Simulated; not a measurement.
Reactions of CH$_{4}$FInSe, SMILES `C[Se][InH][F]`.

Gas-phase electronic energies from the program, PBE0-D4/def2-TZVP geometries. CCSD(T)/CBS is the MP2 limit (def2-TZVPP, def2-QZVPP) plus CCSD(T) − MP2 in def2-TZVPP, frozen cores. This one scheme is used for every species. Functionals use def2-TZVPP. Elements past krypton have def2 core potentials. For Br, In, Se outer-core shells are correlated without core-valence functions, which leaves a few kJ/mol of doubt a bond. Scalar relativity is left out up to krypton. Each species was taken in one conformer, which may not be the lowest.

```csv
reaction,CCSD(T)/CBS(def2) (kcal/mol)
`C[Se][InH][F]` + H₂ → `C[Se][InH2]` + H–F,?
`C[Se][InH][F]` + HCl → `[F][InH][Cl]` + `C[SeH]`,0.2
`C[Se][InH][F]` → `[CH3][In]([F])[SeH]`,-10.1
`C[Se][InH][F]` + H–F → `[F][InH][F]` + `C[SeH]`,14.3
`C[Se][InH][F]` + HCl → `C[Se][InH][Cl]` + H–F,?
`C[Se][InH][F]` + PH₃ → `C[Se]P` + `[F][InH2]`,23.0
`C[Se][InH][F]` + H₂ → `[F][InH][SeH]` + CH₄,?
`C[Se][InH][F]` + `CO[SiH2]S[SiH2]O` → `CO[SiH2]S[SiH2]OC` + `[F][InH][SeH]`,15.6
`C[Se][InH][F]` + `[AlH2][Br]` → `C[Se][AlH][Br]` + `[F][InH2]`,-2.2
`C[Se][InH][F]` + `C[SeH]` → `C[Se][Se]C` + `[F][InH2]`,21.8
```

**Question.** Fill in the missing values. (Estimate.)

**Answer.** The calculation gave: `C[Se][InH][F]` + H₂ → `C[Se][InH2]` + H–F: +13.1 kcal/mol; `C[Se][InH][F]` + HCl → `C[Se][InH][Cl]` + H–F: -13.9 kcal/mol; `C[Se][InH][F]` + H₂ → `[F][InH][SeH]` + CH₄: -17.6 kcal/mol.

Largest T1 diagnostic: 0.017, for `[F][InH][F]`.

Wall-clock times of runs on species here (2 to 17 atoms): PBE0-D4/def2-TZVPP single point (20 runs), 0.05 to 14 s each on 2 to 4 threads, plus one NVIDIA H100 GPU for 2 of the runs; PBE0-D4/def2-TZVP vibrational analysis (18 runs), 0.15 s to 7.5 min each on 2 to 4 threads. They ran on various AMD EPYC, Arm Neoverse and Intel Xeon processors (where recorded). Some hosts and some GPUs were shared, and the program was a development build.
